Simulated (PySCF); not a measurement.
# Correlation energy of C (carbon, neutral)

[He] 2s1 2p2 3d1, one real determinant (an excited configuration). Computed with PySCF 2.14 in aug-cc-pCVTZ-DK with one added diffuse shell each of s, p, d, f type (8s7p5d3f, 75 functions), with the spin-free X2C one-electron Hamiltonian (Gaussian nucleus). Frozen: nothing; 6 electrons correlated.

```json
{"level": "CCSD", "correlation energy (mhartree)": "-66.19"}
{"level": "(T)", "correlation energy (mhartree)": "-0.19"}
{"level": "CCSD(T)", "correlation energy (mhartree)": "-66.38"}
```

Diagnostics: T1 = 0.0064, D1 = 0.0214, largest double amplitude 0.022.

The real determinant used has ⟨L²⟩ near 8 against 12 for a pure F term, so it mixes terms. The outer electron is Rydberg-like, and this basis confines it to a smaller radius and binds it less than a complete one would.

Cost of the coupled-cluster step: roughly 28 core-seconds, for 6 correlated electrons.

The reference is one real determinant that mixes LS terms of this configuration.
